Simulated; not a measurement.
Consider the ligand exchange at the Si–C bond: `[SiH3][CH](S)[SbH2]` + `O[SiH](Br)O[SiH3]` → `[SiH3]O[SiH](Br)O[SiH3]` + `S[CH2][SbH2]`.

Computed with an electronic-structure code on PBE0-D4/def2-TZVP structures; ΔE is electronic, products minus reactants. CCSD(T)/CBS adds triple-zeta CCSD(T) − MP2 to the extrapolated MP2 energy (def2 sets, frozen cores). DFT in def2-TZVPP. def2 core potentials past Kr. For Br, Sb outer-core shells are correlated without core-valence functions, which leaves a few kJ/mol of doubt a bond. Scalar relativity is left out up to krypton. One conformer a species, not always the lowest.

```csv
level,ΔE (kJ/mol)
r2SCAN,-99.5
MP2/def2-QZVPP,-97.9
```

(1) What does CCSD(T)/CBS give? (An estimate is asked.)

Largest T1 diagnostic among the species: 0.013.

Answers

(1) The program gave: -99.8 kJ/mol. The listed levels differ from it by 0.3, 1.9 kJ/mol.

From PBE to PBE0 (25 % exact exchange), in def2-TZVPP and without D4, ΔE moves by −6.1 kJ/mol. In def2-TZVPP, CCSD(T) changes the Hartree–Fock value by +32.8 kJ/mol (the triples alone add +5.6 kJ/mol) and MP2 changes it by +36.1 kJ/mol.

CCSD(T)/CBS has its own doubt, a few kJ/mol and more with outer-core shells, so smaller differences from it don't rank the levels.

Wall times of runs on species here (8 to 13 atoms): PBE0-D4/def2-TZVPP single point (4 runs), 2 to 4.7 s each on 2 to 4 threads, plus one NVIDIA H100 GPU for one of the runs; PBE0-D4/def2-TZVP vibrational analysis (3 runs), 2.1 to 3.7 min each on 2 to 4 threads. They ran on various AMD EPYC and Arm Neoverse processors. The hosts and some GPUs were shared with other jobs. The program was a development build.
